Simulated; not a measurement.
Reactions of AlBFH5Si, SMILES `F[B]([AlH2])[SiH3]`.

Computed with an electronic-structure code on PBE0-D4/def2-TZVP structures; ΔE is electronic, products minus reactants. CCSD(T)/CBS is the MP2 limit (def2-TZVPP, def2-QZVPP) plus CCSD(T) − MP2 in def2-TZVPP, frozen cores. DFT in def2-TZVPP. def2 core potentials past Kr. For Br, In, Sn outer-core shells are correlated without core-valence functions, which leaves a few kJ/mol of doubt a bond. Scalar relativity is left out up to krypton. One conformer a species, not always the lowest. Close contacts that the SMILES don't draw, and that count in the energies: Al···N 2.15 Å in `NC(F)[B](F)[AlH2]`.

| reaction | PBE0-D4 (eV) | ωB97X-V (eV) | ωB97M-V (eV) | PBE-D4 (eV) |
| --- | --- | --- | --- | --- |
| `F[B]([AlH2])[SiH3]` + `CSB(C)C` → `CSB(F)[SiH3]` + `C[B](C)[AlH2]` | 0.04 | 0.05 | 0.04 | 0.04 |
| `F[B]([AlH2])[SiH3]` + `FB(F)Br` → `FB([SiH3])Br` + `F[B](F)[AlH2]` | -0.40 | -0.43 | -0.43 | -0.41 |
| `F[B]([AlH2])[SiH3]` + `NC(F)[SiH2]O` → `NC(F)[B](F)[AlH2]` + `O[SiH2][SiH3]` | -0.87 | -0.82 | -0.82 | -0.81 |
| `F[B]([AlH2])[SiH3]` + `CO[Si](O)(O)O` → `O[Si](O)(O)[O][AlH2]` + `CB(F)[SiH3]` | -3.24 | -3.30 | -3.39 | -3.14 |
| `F[B]([AlH2])[SiH3]` + `OC1=CS1` → `[SiH3]OC1=CS1` + `F[BH][AlH2]` | -1.02 | -1.16 | -1.19 | -0.93 |
| `F[B]([AlH2])[SiH3]` + `CCO` → `CC[O][AlH2]` + `FB[SiH3]` | -1.72 | -1.86 | -1.89 | -1.67 |
| `F[B]([AlH2])[SiH3]` + `[CH3][SnH]([CH3])[CH3]` → `CB(F)[SiH3]` + `[CH3][SnH]([CH3])[AlH2]` | -1.17 | -1.11 | -1.14 | -1.13 |
| `F[B]([AlH2])[SiH3]` + `C[O][In]([NH2])[F]` → `CO[B]([AlH2])[SiH3]` + `[NH2][In]([F])[F]` | -0.52 | -0.48 | -0.50 | -0.53 |
| `F[B]([AlH2])[SiH3]` + `[AlH2][O]B[SiH2][SiH3]` → `F[B]([AlH2])[O][AlH2]` + `[SiH3]B[SiH2][SiH3]` | -0.42 | -0.41 | -0.43 | -0.38 |
| `F[B]([AlH2])[SiH3]` + `C[SiH]([SiH3])CF` → `FC[SiH]([SiH3])[SiH3]` + `C[B](F)[AlH2]` | -0.50 | -0.46 | -0.45 | -0.49 |

Question: Give the CCSD(T)/CBS values in the same order. (An estimate is asked.)

Answer: the program gave: 0.06, -0.45, -0.81, -3.39, -1.21, -1.87, -1.10, -0.46, -0.44, -0.46 eV.

Largest T1 diagnostic: 0.016, for `[NH2][In]([F])[F]`.

Wall-clock times of runs on species here (4 to 14 atoms): PBE-D4/def2-TZVPP single point (30 runs), 1.2 to 4 s each on 2 to 4 threads, plus one NVIDIA H100 GPU for one of the runs; B97M-V/def2-TZVPP single point (22 runs), 3.6 to 15 s each on 2 to 4 threads; MP2/def2-QZVPP single point (30 runs), 4.7 to 64 s each on 2 to 4 threads, plus one NVIDIA H100 GPU for 2 of the runs; CCSD(T)/def2-TZVPP single point (30 runs), 2.4 s to 9.5 min each on 2 to 4 threads, plus one NVIDIA H100 GPU for 3 of the runs. They ran on various AMD EPYC, Arm Neoverse and Intel Xeon processors (where recorded). Some hosts and some GPUs were shared with other jobs. The program was a development build.
